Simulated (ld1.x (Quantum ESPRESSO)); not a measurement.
Building the ultrasoft potential for Mn (Z = 25) (PBE, fully relativistic).

ld1.x (Quantum ESPRESSO) 7.5 was run on this input:

```
&input
   title='Mn', zed=25., rel=2, dft='PBE', iswitch=3,
   config='[Ar] 3d5 4s1.5 4p0.5', rel_dist='average',
   nld=5, rlderiv=3.20, eminld=-3.0, emaxld=5.0, deld=0.02
 /
 &inputp
   pseudotype=3, tm=.true., lloc=-2, rcloc=2.50,
   nlcc=.false.,
   file_pseudopw='Mn.UPF', file_wfcaegen='ae.wfc', file_wfcncgen='nc.wfc', file_beta='beta', file_chi='chi', file_wfcusgen='us.wfc'
 /
6
4S  1  0   1.50   0.00  1.55  1.95  0.0
4S  1  0   0.00   1.50  1.55  1.95  0.0
4P  2  1   0.50   0.00  2.80  2.95  0.0
4P  2  1   0.00   2.85  2.80  2.95  0.0
3D  3  2   5.00   0.00  1.35  1.80  0.0
3D  3  2   0.00   2.30  1.35  1.80  0.0
 &test
   configts(1)='3d5 4s1.5 4p0.5'
 /
```

Command:

```bash
ld1.x < Mn.in > Mn.out
```

Resulting log (shortened: banner, matrices, multipoles, cross overlaps and the repeated all-electron block are left out):

```
[... start of the log left out ...]
      Wfc-us  4P rcutus= 2.948  Estimated cut-off energy=     8.44 Ry

      Wfc   4P  rcut= 2.804  Using Troullier-Martins method
      Wfc-us  4P rcutus= 2.948  Estimated cut-off energy=    17.65 Ry

      Wfc   4P  rcut= 2.804  Using Troullier-Martins method
      Wfc-us  4P rcutus= 2.948  Estimated cut-off energy=    17.57 Ry

      Wfc   3D  rcut= 1.358  Using Troullier-Martins method
      Wfc-us  3D rcutus= 1.788  Estimated cut-off energy=    36.47 Ry

      Wfc   3D  rcut= 1.358  Using Troullier-Martins method
      Wfc-us  3D rcutus= 1.788  Estimated cut-off energy=    36.45 Ry

      Wfc   3D  rcut= 1.358  Using Troullier-Martins method
      Wfc-us  3D rcutus= 1.788  Estimated cut-off energy=    31.18 Ry

      Wfc   3D  rcut= 1.358  Using Troullier-Martins method
      Wfc-us  3D rcutus= 1.788  Estimated cut-off energy=    31.14 Ry

       Warning: n=1, l=0 expected 0 nodes, found 1
       Setting wfc to zero for this iteration
       (This warning will only be printed once per wavefunction)

       Zero norm: self consistency problem; state:  3 (l=  0, j=0.5)

     ------------------- End of pseudopotential generation -------------------

     Computing logarithmic derivative in   3.19758

 %%%%%%%%%%%%%%%%%%%%%%%%%%%%%%%%%%%%%%%%%%%%%%%%%%%%%%%%%%%%%%%%%%%%%%%%%%%%%%
     Error in routine chargeps (1):
     negative rho
 %%%%%%%%%%%%%%%%%%%%%%%%%%%%%%%%%%%%%%%%%%%%%%%%%%%%%%%%%%%%%%%%%%%%%%%%%%%%%%

     stopping ...
```

The run stopped because the pseudo-density turned negative during the self-consistent test, most likely because a state had been found with a wrong node count and its wave set to zero before.

The run took about 1.4 s on one core of a shared server CPU.
